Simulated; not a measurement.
The molybdenum ion Mo30+, configuration [He] 2s1 2p6 3s2 4f1 (not the ground configuration).

All-electron calculation, Dirac Kohn-Sham, AM05, spin-unpolarised, spherical densities, point nucleus; open shells fill j = l - 1/2 first. Program: a radial shooting solver on a logarithmic mesh with Libxc functionals.

Energy parts (hartree):
| part | energy |
|---|---|
| total | -3236.74740 |
| kinetic | 3371.26138 |
| electron-nucleus | -6982.33642 |
| Hartree | 439.94332 |
| exchange-correlation | -65.61568 |

Orbitals (lengths in bohr, moments of r in powers of bohr):
orbital  occ.  eigenvalue (hartree)     <r^2>      <r^4>
1s1/2       2             -791.9971  0.001667  7.182e-06
2s1/2       1             -162.1108   0.02642   0.001181
2p1/2       2             -155.0831   0.01974  0.0007639
2p3/2       4             -150.9518   0.02096  0.0008487
3s1/2       2             -63.83805    0.1506    0.03300
3p1/2       0             -61.40956    0.1388    0.02915
3p3/2       0             -60.37799    0.1438    0.03116
3d3/2       0             -57.02239    0.1092    0.01965
3d5/2       0             -56.77408    0.1105    0.02007
4s1/2       0             -33.64572    0.5175     0.3666
4f5/2       1             -29.92795    0.3514     0.1834
4f7/2       0             -29.88943    0.3528     0.1846
5f5/2       0             -18.86999     1.136      1.804
5f7/2       0             -18.85064     1.139      1.813

The highest occupied level is 4f5/2 at -814.38 eV. The configuration is held as typed, so some empty levels lie below it. Summed over all electrons, <r^2> = 0.8057 bohr^2, which gives a Langevin (diamagnetic) susceptibility term of -0.638 x 10^-6 cm^3/mol. The density falls to 0.001 e/bohr^3 at r = 1.26 bohr.

Run time: the run behind this took 0.08 s on one thread of AMD EPYC 7R43. The host was shared, so the time is rough.
